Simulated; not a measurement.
Problem. The mean radii <r> (bohr) of the occupied orbitals of an atom or ion are listed with their occupations. Calculated with a radial shooting solver on a logarithmic mesh with Libxc functionals: Dirac Kohn-Sham, PBE, spin-unpolarised, spherical densities, point nucleus.

orbital     occ.      <r>
1s1/2          2  0.01299
2s1/2          2  0.05371
2p1/2          2  0.04332
2p3/2          4  0.05398
3s1/2          2   0.1401
3p1/2          2   0.1314
3p3/2          4   0.1505
3d3/2          4   0.1295
3d5/2          6   0.1351
4s1/2          2   0.3036
4p1/2          2   0.3015
4p3/2          4   0.3388
4d3/2          4   0.3342
4d5/2          6   0.3451
4f5/2          6   0.3313
4f7/2          8   0.3367
5s1/2          2   0.6263
5p1/2          2   0.6492
5p3/2          4   0.7286
5d3/2          4   0.8076
5d5/2          6   0.8352
6s1/2          2    1.371
6p1/2          2    1.521
6p3/2          4    1.746
5f5/2    2.57143    1.231
5f7/2    3.42857    1.263

Name the element and its charge. Open shells, if any, are shared by 2j + 1.

Solution. Z = 95, americium, charge +3: Am3+ in [Rn] 5f6. The 1s radius gives Z: for a bare nucleus <r> = (2 gamma + 1)/(2Z) with gamma = sqrt(1 - (Z/c)^2), 0.01285 bohr for Z = 95, and screening makes it slightly larger (0.01299 here). The occupations add up to 92, and the charge is Z minus that.

Timing: the run behind this took 0.33 s on one thread of Arm Neoverse N1. The host was shared with other jobs.
